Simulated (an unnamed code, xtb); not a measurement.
**C4H5BF2S: 6 structures ranked**

6 gas-phase structures of C4H5BF2S, from a drawn sample of its isomers (lower ones may exist). Each was relaxed with GFN2-xTB; where two conformers were screened, the lower at r2SCAN-D4/def2-SVP is listed:

A. `CC(=S)/C=C/B(F)F`, a singlet
B. `FB(F)[C@]12C[C@H]1[C@@H]2S`, a singlet
C. `FB(F)S[C@@H]1[C@@H]2C[C@@H]21`, a singlet
D. `FB(F)[C@@]12C[C@@H]1[C@@H]2S`, a singlet
E. `FB(F)[C@@H]1CCC1=S`, a singlet
F. `FB(F)[C@@H]1CC=CS1`, a singlet

**Question.** Which do you expect lowest at r2SCAN-D4/def2-SVP, and how would the others follow?

**Answer.** Calculated order at r2SCAN-D4/def2-SVP: F (0.0), A (6.4), E (13.7), C (23.8), D (30.7), B (30.8) kcal/mol. Less than 1 kcal/mol parts D and B, so the order within that pair means little.

Energies above the lowest of each column, in kcal/mol; the last columns are at B3LYP-D3(BJ)/def2-SVP geometries and were run for some of them only (a dash: not run or not comparable):

| structure | GFN2-xTB | HF/STO-3G | r2SCAN-D4/def2-SVP | B3LYP-D3(BJ)/def2-SVP | CCSD(T)/def2-SVP + ΔMP2/def2-TZVPP |
| --- | --- | --- | --- | --- | --- |
| F | 0.0 | 0.0 | 0.0 | 0.0 | 0.0 |
| A | 12.8 | 40.6 | 6.4 | 4.6 | 7.3 |
| E | 7.2 | 22.4 | 13.7 | 14.1 | 16.6 |
| C | 21.3 | 42.1 | 23.8 | – | – |
| D | 26.8 | 54.1 | 30.7 | – | – |
| B | 27.2 | 54.8 | 30.8 | – | – |

Every level run on F puts it lowest or level with the lowest. Flexible structures stand in one conformer each, not always the lowest. Frequencies (GFN2-xTB) were run for A, E, F alone. The ΔMP2 step shifts differences by up to 3.3 kcal/mol, which makes them less sure. ΔMP2 is the change of the MP2 energy from the smaller to the larger basis.

Over these structures GFN2-xTB departs from r2SCAN-D4/def2-SVP by 3.3 kcal/mol on average once a common shift is removed. The r2SCAN-D4/def2-SVP energy: about 1.9 s on a shared host (unnamed code).

Hardware for the timed runs behind this: 4 threads of Arm Neoverse V2. The machines were shared with other jobs. The unnamed code was a development build.
